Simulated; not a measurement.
Reaction (ligand exchange at the Al–N bond): `[NH2][AlH][OH]` + CH₃SH → `C[S][AlH][OH]` + NH₃

Gas-phase electronic energies from the program, PBE0-D4/def2-TZVP geometries. CCSD(T)/CBS adds triple-zeta CCSD(T) − MP2 to the extrapolated MP2 energy (def2 sets, frozen cores). This one scheme is used for every species. DFT in def2-TZVPP. One conformer a species, not always the lowest.

`[NH2][AlH][OH]`:

```xyz
7

N     0.690    0.058   -1.143
Al   -0.275    0.307    0.308
O    -0.521   -1.044    1.306
H     1.100   -0.818   -1.421
H     0.906    0.778   -1.812
H    -0.871    1.730    0.649
H    -1.029   -1.011    2.113
```

CH₃SH:

```xyz
6

C    -0.115    0.461   -0.124
S     0.958   -0.987   -0.014
H    -1.009    0.253   -0.711
H     0.464    1.230   -0.636
H    -0.389    0.832    0.863
H     0.091   -1.788    0.622
```

`C[S][AlH][OH]`:

Cartesian coordinates in Å:
```
C 1.257 0.300 1.218
S 0.901 0.618 -0.542
Al -1.044 -0.332 -0.722
O -1.874 -0.338 -2.195
H 0.446 -0.242 1.704
H 2.171 -0.288 1.290
H 1.400 1.253 1.724
H -1.701 -1.029 0.528
H -1.556 0.058 -3.004
```

NH₃:

Cartesian coordinates in Å:
```
N -0.023 -0.246 -0.136
H -0.879 0.000 0.348
H 0.714 -0.268 0.558
H 0.188 0.514 -0.770
```

```csv
level,ΔE (kJ/mol),difference from CCSD(T)/CBS
BLYP-D4,-15.1,2.6
r2SCAN-D4,-18.9,-1.2
CAM-B3LYP-D4,-9.6,8.1
ωB97X-V,-15.0,2.7
r2SCAN0,-17.9,-0.2
LC-ωPBE,-13.7,4.0
RPA@PBE/def2-TZVPP,-12.4,5.3
CCSD(T)/def2-TZVPP,-15.4,2.3
HF/def2-QZVPP,-6.7,11.0
HF/CBS(def2),-6.5,11.2
CCSD(T)/CBS,-17.7,0
```

Q: What do rigid-rotor, harmonic-oscillator terms from PBE0-D4/def2-TZVP frequencies (298.15 K, 1 bar) make of the CCSD(T)/CBS value? (Estimate.)

A: Computed: ΔZPE = +6.0 kJ/mol, ΔH = -9.3 kJ/mol, ΔS = -9 J/(mol·K), ΔG = -6.6 kJ/mol.

Largest T1 diagnostic among the species: 0.012.

The D4 term adds −4.2 kJ/mol with B3LYP and −2.4 kJ/mol with PBE0; it sums over pairs of atoms, weighted by their polarisabilities, and B3LYP, whose exchange is more repulsive, gets the larger term. In def2-TZVPP, CCSD(T) changes the Hartree–Fock value by −7.3 kJ/mol (the triples alone add −2.8 kJ/mol) and MP2 changes it by −8.8 kJ/mol. Leaving LDA and LC-ωPBE aside and taking each functional with its dispersion term where it has one, the values, not all of them listed here, spread over 14.4 kJ/mol, from revPBE-D4 to CAM-B3LYP-D4.

B3LYP here is the variant with VWN-RPA as its local correlation; programs differ in this.

CCSD(T)/CBS has its own doubt, a few kJ/mol and more with outer-core shells, so smaller differences from it don't rank the levels.

Wall-clock times of runs on species here (4 to 9 atoms): BLYP-D4/def2-TZVPP single point (4 runs), 0.3 to 3.4 s each on 2 to 4 threads; LC-wPBE/def2-TZVPP single point (4 runs), 0.4 to 3.5 s each on 2 to 4 threads; PBE-D4/def2-TZVPP single point (4 runs), 0.4 to 4 s each on 2 to 4 threads; wB97X-V/def2-TZVPP single point (4 runs), 0.9 to 11 s each on 2 to 4 threads; CCSD(T)/def2-QZVPP single point (3 runs), 4.5 to 14 s each on 2 to 4 threads, plus one NVIDIA H100 GPU for one of the runs; PBE0-D4/def2-TZVP vibrational analysis (4 runs), 7.5 s to 2.5 min each on 2 to 4 threads. They ran on various AMD EPYC, Arm Neoverse and Intel Xeon processors (where recorded). Some hosts and some GPUs were shared, and the program was a development build.
